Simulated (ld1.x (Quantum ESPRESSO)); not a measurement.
## Building the ultrasoft potential for Mo (Z = 42) (PBEsol, scalar-relativistic).

ld1.x (Quantum ESPRESSO) 7.5 input, shortened:

```
&input
   title='Mo', zed=42., rel=1, dft='PBESOL', iswitch=3,
   config='[Kr] 4d4 5s0 5p0'
 /
 &inputp
   pseudotype=3, tm=.true., lloc=-1, rcloc=1.55,
   nlcc=.false.
 /
6
4S  1  0   2.00   0.00  1.65  1.85  0.0
5S  2  0   0.00   0.00  1.65  1.85  0.0
4P  2  1   6.00   0.00  1.60  1.75  0.0
5P  3  1   0.00   0.00  1.60  1.75  0.0
4D  3  2   4.00   0.00  1.05  1.35  0.0
4D  3  2   0.00  -0.15  1.05  1.35  0.0
 &test
   configts(1)='4s2 4p6 4d4 5s0 5p0'
 /
```

All-electron outer shells of the reference configuration (PBEsol, scalar-relativistic, ld1.x):

```tsv
shell	level (eV)	outermost node (bohr)	outermost maximum (bohr)
3d	-239.57	–	0.32
4s	-82.68	0.51	0.99
4p	-56.70	0.52	1.06
4d	-20.81	0.53	1.35
5s	-17.61	1.32	2.62
5p	-12.54	1.49	3.12
```

Is the overlap operator S = 1 + Σ q|β⟩⟨β| positive definite (Bessel basis up to 400 Ry)?

Barely: its lowest eigenvalue is 0.022 (s channel).

Its largest configuration-test error is +15 meV (4s2 4p6 4d5 5s0 5p0). Test run stopped at test 3 of 7 (negative rho), 1 before it not solved. Not counted: 4s2 4p6 4d5 5s1 5p0 (an occupied level unbound or not found, printed error -2.8 eV).

A Bessel basis up to 400 Ry misses an occupied level by 4.38 Ry, so cutoffs and ghosts were not judged.

Cost: the calculation behind this took 4.8 s (wall time) on one thread (processor not recorded).
